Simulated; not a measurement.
fac-VBr3(py)3 (C₁₅H₁₅Br₃N₃V). Charge 0, multiplicity 3. Geometry PBE-D4/def2-SVP, basis def2-TZVP.

| run | HOMO (eV) | LUMO (eV) |
| --- | --- | --- |
| A | -3.98 | -3.51 |
| B | -4.14 | -3.74 |
| C | -5.96 | -2.46 |
| D | -6.29 | -2.44 |
| E | -4.23 | -4.08 |
| F | -4.58 | -3.67 |

Single mean-field runs in def2-TZVP are fitted with def2-universal-jkfit.

HOMO and LUMO are taken over both spins.

Task: The runs used BLYP, LDA (SPW92), PBE, PBE0, r2SCAN, r2SCAN0. Estimate which is which.

Result: A BLYP (0 % exact exchange); B PBE (0 % exact exchange); C PBE0 (25 % exact exchange); D r2SCAN0 (25 % exact exchange); E LDA (SPW92) (0 % exact exchange); F r2SCAN (0 % exact exchange). Exact exchange lowers occupied and raises empty levels; among semilocal functionals meta-GGAs tend to open the gap a little, and such runs are hard to tell apart. The gap grows from 0.15 eV (LDA (SPW92)) to 3.85 eV (r2SCAN0).

Time and hardware: 6 timed runs behind this (inputs of 37 atoms) took 16 to 26 s of wall time each (median 20 s), on one NVIDIA H100 GPU, with 2 threads of AMD EPYC 7R13. The hosts and some GPUs were shared, so the times are rough. The program was a development build.
